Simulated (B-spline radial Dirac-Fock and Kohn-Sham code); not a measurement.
## Auger decay of the 4f5/2 hole in Th²⁺

System: the Th²⁺ ion in the configuration [Rn] 5f1 6d1.

The run's input, task.json:

```json
{"items": [{
  "Z": 90,
  "q": 2,
  "cfg": [[1, 0, 2], [2, 0, 2], [2, 1, 6], [3, 0, 2], [3, 1, 6], [3, 2, 10], [4, 0, 2], [4, 1, 6], [4, 2, 10], [4, 3, 14], [5, 0, 2], [5, 1, 6], [5, 2, 10], [5, 3, 1], [6, 0, 2], [6, 1, 6], [6, 2, 1]],
  "A": 232,
  "rrms": 5.7848,
  "do": ["binding", "quiet", "decay"],
  "holes": ["K", "L1", "L2", "L3", "M1", "M2", "M3", "M4", "M5", "N1", "N2", "N3", "N4", "N5", "N6", "N7"]
}]}
```

Command: `python xray_run.py task.json out`

Calculated with an atomic code on a B-spline grid, using independent-particle radiative and Coulomb Auger rates from relativistic LDA hole-state orbitals, with Dirac-Fock energies. Kinetic energies are configuration averages from the vacuum level; the two-hole energies are estimated from single-hole states.

| transition | kinetic energy (eV) | width (meV) | share (%) |
| --- | --- | --- | --- |
| N6-O1O6 | 14.00 | 4.06 | 2.8 |
| N6-O3O4 | 24.54 | 19.4 | 13.3 |
| N6-O2P1 | 31.04 | 5.75 | 3.9 |
| N6-O3O5 | 32.72 | 15.2 | 10.4 |
| N6-O2P2 | 51.95 | 3.08 | 2.1 |
| N6-O2P3 | 60.46 | 5.82 | 4.0 |
| N6-O2O6 | 76.72 | 4.15 | 2.8 |
| N6-O2O7 | 77.10 | 0.903 | 0.6 |
| N6-O3P1 | 77.24 | 2.95 | 2.0 |
| N6-O3P2 | 97.77 | 2.25 | 1.5 |
| N6-O3P3 | 106.7 | 1.54 | 1.1 |
| N6-O4O4 | 119.9 | 12.1 | 8.3 |
| N6-O3O6 | 122.8 | 6.72 | 4.6 |
| N6-O4O5 | 126.6 | 18.6 | 12.8 |
| N6-O5O5 | 133.8 | 2.92 | 2.0 |
| N6-O4P1 | 172.0 | 1.31 | 0.9 |
| N6-O4P2 | 192.7 | 5.17 | 3.5 |
| N6-O5P2 | 199.3 | 4.05 | 2.8 |
| N6-O4P3 | 201.2 | 3.69 | 2.5 |
| N6-O5P3 | 208.1 | 1.92 | 1.3 |
| N6-O4O6 | 218.3 | 6.57 | 4.5 |
| N6-O4O7 | 218.4 | 1.67 | 1.1 |
| N6-O5O6 | 224.7 | 8.83 | 6.1 |
| N6-O6P3 | 296.8 | 1.07 | 0.7 |

The listed channels hold 96 % of the non-radiative rate. Summed by principal shells, of 0.146 eV in all: NOO 70.0 %, NOP 29.4 %, NPP 0.6 %.
